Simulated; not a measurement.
Coupled-cluster diagnostics for Co2(CO)6(mu-HCCCl) (C₈HClCo₂O₆).

Geometry of the singlet (PBE-D4/def2-SVP):

| atom | x (Å) | y (Å) | z (Å) |
| --- | --- | --- | --- |
| Co1 | -0.679 | -0.259 | 1.002 |
| C2 | -1.540 | 0.454 | 2.375 |
| O3 | -2.101 | 0.931 | 3.267 |
| C4 | 0.446 | -1.376 | 1.857 |
| O5 | 1.180 | -2.075 | 2.413 |
| C6 | -1.981 | -1.307 | 0.309 |
| O7 | -2.822 | -1.958 | -0.144 |
| Co8 | 0.651 | 0.124 | -1.045 |
| C9 | 1.379 | 1.301 | -2.150 |
| O10 | 1.847 | 2.078 | -2.867 |
| C11 | 2.085 | -0.893 | -0.648 |
| O12 | 3.013 | -1.526 | -0.379 |
| C13 | -0.334 | -0.850 | -2.208 |
| O14 | -0.978 | -1.458 | -2.950 |
| C15 | -0.684 | 1.285 | -0.203 |
| H16 | -1.440 | 1.993 | -0.562 |
| C17 | 0.465 | 1.239 | 0.534 |
| Cl18 | 1.495 | 2.296 | 1.401 |

Correlated methods freeze 29 core orbitals; core or outer-core shells of Co are correlated, in sets that lack core-valence functions.

**Question.** Estimate the CCSD(T) correlation energy, the shares of MP2 and (T), T1 and the reference's ⟨S²⟩ for: charge 0, singlet, own geometry in def2-SVP; and the rough time on 2 threads of AMD EPYC 7R13 on a shared host and a share (18 GiB) of an NVIDIA H100 80GB HBM3.

**Answer.** 
```json
{"state": "charge 0, singlet, own geometry", "basis": "def2-SVP", "correlation (eV)": "-98.110", "MP2 share (%)": "102.0", "(T) share (%)": "5.6", "T1": "0.059", "⟨S²⟩ (pure)": "0.00 (0.00)", "wall time": "49 s", "remarks": "large T1, restricted SCF unstable"}
```
Customary marks for T1 are 0.02 (closed shells), 0.045 (open shells) and about 0.05 (3d metals). T1 exceeds 0.02 in 1 of 1 rows and 0.045 in 1; the higher it lies, the less the single-reference result can be trusted.
